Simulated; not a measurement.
Reactions of FH6NOSi2, SMILES `N[SiH2][SiH](O)F`.

Gas-phase electronic energies from the program, PBE0-D4/def2-TZVP geometries. CCSD(T)/CBS is the MP2 limit (def2-TZVPP, def2-QZVPP) plus CCSD(T) − MP2 in def2-TZVPP, frozen cores. This one scheme is used for every species. Double bonds are as drawn, so ΔE can hold a change between cis and trans. Elements past krypton have def2 core potentials. For I, Se outer-core shells are correlated without core-valence functions, which leaves a few kJ/mol of doubt a bond. Scalar relativity is left out up to krypton. Each species was taken in one conformer, which may not be the lowest.

```
                                                                                       reaction  HF/CBS(def2) (eV)
                   `N[SiH2][SiH](O)F` + `O[SiH](Cl)CF` → `O[Si@H](Cl)C[Si@@H](O)F` + `N[SiH2]F`              -3.39
                        `N[SiH2][SiH](O)F` + `CO[SiH](N)O` → `N[SiH2]O[SiH](N)O` + `C[SiH](O)F`              -2.75
                   `N[SiH2][SiH](O)F` + `[SeH]C1CO1` → `O[Si@@H](F)[C@@H]1CO1` + `N[SiH2][SeH]`              -1.53
                               `N[SiH2][SiH](O)F` + `O/C=C\F` → `N[SiH2][SiH2]F` + `O/C=C(\O)F`               1.70
                                    `N[SiH2][SiH](O)F` + `CCCCl` → `CC[SiH](O)F` + `N[SiH2]CCl`              -0.57
                                            `N[SiH2][SiH](O)F` + H₂O → `O[SiH](O)F` + `N[SiH3]`              -1.79
                                  `N[SiH2][SiH](O)F` + `BN(C)C` → `BN(C)[SiH2]N` + `C[SiH](O)F`              -1.60
                                             `N[SiH2][SiH](O)F` + H₂S → `N[SiH2]S` + `O[SiH2]F`              -1.03
                                `N[SiH2][SiH](O)F` + `[SiH3]I` → `N[SiH2][SiH](F)[SiH3]` + `OI`               3.85
`N[SiH2][SiH](O)F` + `C[O][Al]([NH2])[SiH3]` → `O[SiH](F)[SiH2][SiH3]` + `C[O][Al]([NH2])[NH2]`              -0.48
```

Question: Give the CCSD(T)/CBS values in the same order. (An estimate is asked.)

Answer: Computed: -3.36, -2.70, -1.45, 1.80, -0.49, -1.42, -1.48, -0.86, 3.56, -0.45 eV.

Largest T1 diagnostic: 0.013, for `O[SiH](F)[SiH2][SiH3]`.

Wall-clock times of runs on species here (3 to 14 atoms): PBE0-D4/def2-TZVPP single point (30 runs), 0.2 to 6.5 s each on 2 to 4 threads, plus one NVIDIA H100 GPU for 2 of the runs; CCSD(T)/def2-TZVPP single point (30 runs), 0.3 s to 7.6 min each on 2 to 4 threads, plus one NVIDIA H100 GPU for 3 of the runs. They ran on various AMD EPYC, Arm Neoverse and Intel Xeon processors (where recorded). Some hosts and some GPUs were shared, so the times are rough. The program was a development build.
